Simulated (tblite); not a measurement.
A geometry optimisation, step by step.

Species: C4H8BN3.
Atom-mapped SMILES: `[CH2:1]=[CH:2][CH2:3][NH:4][B:5]([NH2:6])[C:7]#[N:8]` (hydrogens: H9, H10 on C1; H11 on C2; H12, H13 on C3; H14 on N4; H15, H16 on N6)

Computed with GFN2-xTB (tblite), gas phase: L-BFGS steps from a force-field or distance-geometry start until the largest atomic force falls under 0.01 eV/Å. 4 of its 164 geometries are shown.

Step 0: E = -613.6502 eV, largest atomic force 3.567 eV/Å
```
atom  x, y, z in Å  |  force x, y, z in eV/Å
C1      2.622    0.523    0.025    0.039  -0.592  -0.559
C2      1.932   -0.408   -0.653    0.707   1.219   1.030
C3      0.471   -0.563   -0.366   -0.369  -0.564  -1.117
N4     -0.002    0.384    0.602   -1.551   0.379   2.276
B5     -1.504    0.223    0.894   -0.810   1.110  -3.137
N6     -2.521    1.169    0.243    2.433  -0.604   2.537
C7     -1.969   -1.242    1.071   -0.702  -0.621   0.782
N8     -2.312   -2.337    1.234    0.463   1.123  -0.265
H9      2.145    1.181    0.756    0.330  -0.320  -0.503
H10     3.688    0.655   -0.150   -0.354   0.029   0.130
H11     2.439   -1.055   -1.367   -0.462   0.138   0.195
H12    -0.128   -0.404   -1.312    0.537  -0.132   0.731
H13     0.265   -1.595   -0.033    0.110  -0.220  -0.245
H14     0.456    0.210    1.539   -0.246   0.216  -1.277
H15    -2.134    2.136    0.091   -0.885  -1.420   0.150
H16    -3.454    1.132    0.682    0.759   0.259  -0.726
```

Step 54: E = -615.2757 eV, largest atomic force 0.242 eV/Å
```
atom  x, y, z in Å  |  force x, y, z in eV/Å
C1      2.650    0.626    0.052    0.001  -0.039  -0.037
C2      2.048   -0.432   -0.461    0.007  -0.020   0.047
C3      0.605   -0.815   -0.339   -0.015   0.000   0.046
N4     -0.245    0.227    0.189    0.017  -0.001  -0.059
B5     -1.561    0.091    0.648   -0.048   0.061  -0.052
N6     -2.360    1.199    0.970   -0.011   0.037   0.041
C7     -2.271   -1.265    0.754    0.106   0.079  -0.077
N8     -2.910   -2.216    0.783   -0.034  -0.233   0.054
H9      2.158    1.356    0.674   -0.046  -0.038  -0.034
H10     3.695    0.802   -0.135    0.028   0.019   0.056
H11     2.619   -1.136   -1.051    0.034   0.005  -0.015
H12     0.266   -1.125   -1.343   -0.042   0.020   0.001
H13     0.522   -1.703    0.301    0.009  -0.007  -0.009
H14     0.134    1.147    0.026   -0.064   0.003   0.013
H15    -2.049    2.151    0.899   -0.021   0.048   0.026
H16    -3.308    1.102    1.288    0.080   0.065  -0.002
```

Step 109: E = -615.3672 eV, largest atomic force 0.052 eV/Å
```
atom  x, y, z in Å  |  force x, y, z in eV/Å
C1      2.451    0.437    0.351    0.000   0.015  -0.012
C2      1.932   -0.552   -0.350   -0.019   0.005   0.019
C3      0.492   -0.683   -0.761   -0.019  -0.003   0.006
N4     -0.380    0.352   -0.263   -0.002  -0.022   0.006
B5     -1.468    0.176    0.602    0.000   0.012  -0.017
N6     -2.281    1.241    1.018   -0.019   0.047  -0.012
C7     -1.807   -1.240    1.097    0.014  -0.032   0.003
N8     -2.062   -2.299    1.460   -0.005   0.026   0.001
H9      1.854    1.261    0.703   -0.012   0.011   0.033
H10     3.496    0.461    0.606    0.006   0.010   0.013
H11     2.553   -1.373   -0.681    0.022  -0.009  -0.038
H12     0.453   -0.709   -1.862    0.010  -0.015  -0.003
H13     0.118   -1.647   -0.400   -0.006  -0.007  -0.012
H14    -0.133    1.272   -0.596   -0.010  -0.016   0.000
H15    -2.150    2.191    0.718    0.011  -0.024   0.020
H16    -3.078    1.120    1.616    0.030   0.003  -0.007
```

Step 163: E = -615.3790 eV, largest atomic force 0.004 eV/Å
```
atom  x, y, z in Å  |  force x, y, z in eV/Å
C1      2.325    0.380    0.473   -0.001   0.001  -0.001
C2      1.911   -0.521   -0.398    0.001  -0.001  -0.001
C3      0.486   -0.707   -0.841    0.001  -0.001   0.000
N4     -0.415    0.318   -0.374    0.000   0.000   0.003
B5     -1.429    0.183    0.581   -0.001   0.001   0.001
N6     -2.202    1.274    1.005   -0.001   0.001   0.000
C7     -1.722   -1.205    1.177    0.000   0.004  -0.001
N8     -1.946   -2.239    1.621    0.000  -0.001   0.000
H9      1.641    1.064    0.948   -0.002   0.002   0.001
H10     3.360    0.465    0.755    0.000  -0.002   0.000
H11     2.610   -1.209   -0.855   -0.001   0.000   0.000
H12     0.468   -0.749   -1.941    0.001  -0.002  -0.001
H13     0.130   -1.675   -0.472   -0.001   0.000  -0.001
H14    -0.198    1.228   -0.753    0.001   0.001  -0.001
H15    -2.079    2.209    0.659    0.001  -0.003   0.000
H16    -2.949    1.192    1.671   -0.001  -0.001   0.000
```

Task: Summarise the path.

Result: The energy falls by 39.87 kcal/mol from step 0 to step 163; nine tenths of that is first reached at step 45. It rises by more than 0.2 meV at step 2. The largest force goes from 3.567 to 0.004 eV/Å. Among the bonds N4–B5 changes most, from 1.539 to 1.400 Å; the atoms move by 0.931 Å rms after alignment.

What follows is the cost of the whole relaxation. Hardware: one thread of an Arm Neoverse V2, shared host. Cost: 0.79 s wall.
